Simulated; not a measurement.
All-electron atom: Ac XLVIII in [Kr] 4d6.

Method: Dirac Kohn-Sham, PBE, spin-unpolarised, spherical densities, point nucleus; open shells fill j = l - 1/2 first; computed with a radial shooting solver on a logarithmic mesh with Libxc functionals.

Energy parts (Ry):
| part | energy |
|---|---|
| total | -48562.5219 |
| kinetic | 59190.8464 |
| electron-nucleus | -117418.2974 |
| Hartree | 10379.9952 |
| exchange-correlation | -715.0662 |

Orbitals (lengths in bohr, moments of r in powers of bohr; r(90%) holds 90 % of the orbital's charge):
orbital	occ.	eigenvalue (Ry)	r(90%)	<1/r>	<r>
1s1/2	2	-8023.101	0.0264	116.0	0.01432
2s1/2	2	-1615.510	0.0937	29.12	0.05939
2p1/2	2	-1561.951	0.0815	29.01	0.04831
2p3/2	4	-1322.907	0.0945	21.94	0.05813
3s1/2	2	-524.0315	0.226	10.73	0.1532
3p1/2	2	-500.2789	0.218	10.62	0.1441
3p3/2	4	-444.4835	0.241	8.763	0.1611
3d3/2	4	-407.2648	0.215	8.643	0.1391
3d5/2	6	-395.7059	0.222	8.257	0.1441
4s1/2	2	-234.7390	0.444	5.005	0.3127
4p1/2	2	-224.2000	0.443	4.918	0.3085
4p3/2	4	-206.5399	0.478	4.284	0.3346
4d3/2	4	-190.2188	0.470	4.159	0.3224
4d5/2	2	-186.5961	0.480	4.027	0.3295

The highest occupied level is 4d5/2 at -2538.8 eV. For comparison, the ionisation energy in NIST's Atomic Spectra Database is 2572 eV (theoretical). In exact Kohn-Sham theory the highest level is minus the ionisation energy, but local and semilocal functionals leave it too shallow, through self-interaction and a potential that decays too fast; potentials with the right tail come closer.

Beside tabulated values, note that spin-unpolarised runs miss the spin-polarisation part of the exchange energy of open shells.

Run time: the calculation behind this took 0.19 s on one thread (processor not recorded).
